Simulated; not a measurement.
Rg, configuration [Rn] 5f14 6d10 7p1 (a chosen configuration; the ground configuration is not known).

Method: scalar-relativistic Kohn-Sham, PBE, spin-polarised, spherical densities, point nucleus; open shells are filled with parallel spins first (spin-orbit coupling, left out, can overturn this in heavy ions); computed with a radial shooting solver on a logarithmic mesh with Libxc functionals.

Energy parts (eV):
| part | energy |
|---|---|
| total | -1249648.90 |
| kinetic | 1671058.00 |
| electron-nucleus | -3347872.20 |
| Hartree | 445475.01 |
| exchange-correlation | -18309.72 |

Orbitals (lengths in bohr, moments of r in powers of bohr):
| orbital | occ. | eigenvalue (eV) | <1/r> |
|---|---|---|---|
| 1s up | 1 | -188953.4 | 187.6 |
| 1s down | 1 | -188953.4 | 187.6 |
| 2s down | 1 | -38303.87 | 44.08 |
| 2s up | 1 | -38303.87 | 44.08 |
| 2p up | 3 | -28726.99 | 30.99 |
| 2p down | 3 | -28726.98 | 30.99 |
| 3s up | 1 | -10227.61 | 15.64 |
| 3s down | 1 | -10227.61 | 15.64 |
| 3p up | 3 | -7675.401 | 12.12 |
| 3p down | 3 | -7675.399 | 12.12 |
| 3d up | 5 | -6143.636 | 10.92 |
| 3d down | 5 | -6143.636 | 10.92 |
| 4s up | 1 | -2901.007 | 6.814 |
| 4s down | 1 | -2901.006 | 6.814 |
| 4p up | 3 | -2077.488 | 5.501 |
| 4p down | 3 | -2077.487 | 5.501 |
| 4d up | 5 | -1494.518 | 4.923 |
| 4d down | 5 | -1494.516 | 4.923 |
| 4f up | 7 | -949.0599 | 4.565 |
| 4f down | 7 | -949.0588 | 4.565 |
| 5s up | 1 | -741.9273 | 3.213 |
| 5s down | 1 | -741.9260 | 3.213 |
| 5p up | 3 | -469.7158 | 2.612 |
| 5p down | 3 | -469.7145 | 2.612 |
| 5d up | 5 | -258.6962 | 2.227 |
| 5d down | 5 | -258.6932 | 2.227 |
| 6s up | 1 | -129.9306 | 1.446 |
| 6s down | 1 | -129.9278 | 1.446 |
| 5f up | 7 | -65.5355 | 1.779 |
| 5f down | 7 | -65.5319 | 1.779 |
| 6p down | 3 | -58.6151 | 1.096 |
| 6p up | 3 | -58.6101 | 1.096 |
| 7s up | 0 | -10.5945 | 0.5083 |
| 7s down | 0 | -10.2391 | 0.5138 |
| 6d up | 5 | -8.7434 | 0.7114 |
| 6d down | 5 | -8.6143 | 0.7171 |
| 7p up | 1 | -2.1507 | 0.2836 |

The highest occupied level is 7p up at -2.151 eV. The configuration is held as typed, so some empty levels lie below it. The density falls to 0.001 e/bohr^3 at r = 4.69 bohr.

Run time: the run behind this took 0.43 s on one thread of Arm Neoverse V2. The host was shared with other jobs, which can slow a run.
